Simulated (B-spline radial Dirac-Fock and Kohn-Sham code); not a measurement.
Model: Dirac-Fock energy differences between relaxed states, corrected for Breit and QED terms. Program: a radial B-spline solver. Free neutral atoms.

**Question.** Order these X-ray lines by photon energy, lowest first.
A. Sn Lβ1
B. La Lα1
C. Xe Lγ3
D. Sb Lγ5
E. Ac Mγ
F. Sc Kα1

**Answer.** E (3277.2 eV), A (3663.8 eV), F (4089.5 eV), D (4219.9 eV), B (4650.5 eV), C (5302.1 eV).

**Question.** Order these X-ray lines by photon energy, lowest first.
A. Ru Kβ3
B. Au Lγ1
C. U Lγ1
D. Pt Lβ1
E. At Lβ1
F. Kr Kβ2'

**Answer.** D (11070.2 eV), B (13377.9 eV), E (13873.6 eV), F (14313.1 eV), C (20163.3 eV), A (21630.9 eV).

Values without a named source are computed, but for edge energies of neutral atoms, which are taken from tables.
